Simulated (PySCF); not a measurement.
Zero-point energy (kcal/mol) of eight silicon and germanium compounds: PBE-D3(BJ) beside r2SCAN-D4, computed with PySCF for isolated molecules in the bases named; differences from unrounded values. The eight are the first of their class met in an unordered collection, after screening for sound electronic states; none was chosen by its value. Each level has its own optimised geometry.

```json
[
 {"molecule": "CH7F2NSi2, SMILES NC([SiH2]F)[SiH2]F", "basis": "def2-SVP", "r2SCAN-D4": "53.03"},
 {"molecule": "C3H7ClSi, SMILES C[SiH2]/C=C/Cl", "basis": "def2-SVP", "r2SCAN-D4": "54.39"},
 {"molecule": "C₂H₁₀O₂Si₂, SMILES C([SiH](CO)[SiH3])O", "basis": "def2-SVP", "r2SCAN-D4": "73.74"},
 {"molecule": "H11NSi4, SMILES N[Si]([SiH3])([SiH3])[SiH3]", "basis": "def2-SVP", "r2SCAN-D4": "63.21"},
 {"molecule": "methylsilylboronic acid (CH7BO2Si), SMILES C[SiH2]B(O)O", "basis": "def2-SVP", "r2SCAN-D4": "54.91"},
 {"molecule": "C₂H₉NOSi₂, SMILES [SiH3]/N=C\\CO[SiH3]", "basis": "def2-SVP", "r2SCAN-D4": "64.88"},
 {"molecule": "Si(H)3(OAc) (C2H6O2Si), SMILES [SiH3]OC(C)=O", "basis": "def2-SVP", "r2SCAN-D4": "48.26"},
 {"molecule": "C3H5ClOSi, SMILES Cl[Si@@H]1C=COC1", "basis": "def2-SVP", "r2SCAN-D4": "47.23"}
]
```

**Question.** Estimate the PBE-D3(BJ) values and say how PBE-D3(BJ) differs from r2SCAN-D4 over the set. (Estimate from the structure and the level; the computed values follow.)

**Answer.** 
| molecule | PBE-D3(BJ) | difference |
|---|---|---|
| CH7F2NSi2, SMILES NC([SiH2]F)[SiH2]F | 51.53 | -1.49 |
| C3H7ClSi, SMILES C[SiH2]/C=C/Cl | 53.02 | -1.37 |
| C₂H₁₀O₂Si₂, SMILES C([SiH](CO)[SiH3])O | 71.77 | -1.97 |
| H11NSi4, SMILES N[Si]([SiH3])([SiH3])[SiH3] | 61.48 | -1.73 |
| methylsilylboronic acid (CH7BO2Si), SMILES C[SiH2]B(O)O | 53.51 | -1.41 |
| C₂H₉NOSi₂, SMILES [SiH3]/N=C\CO[SiH3] | 63.06 | -1.82 |
| Si(H)3(OAc) (C2H6O2Si), SMILES [SiH3]OC(C)=O | 46.88 | -1.37 |
| C3H5ClOSi, SMILES Cl[Si@@H]1C=COC1 | 45.99 | -1.24 |
PBE-D3(BJ) lies below r2SCAN-D4 in 8 and above it in 0 of the eight; the mean signed difference is -1.55 and the largest -1.97 kcal/mol.
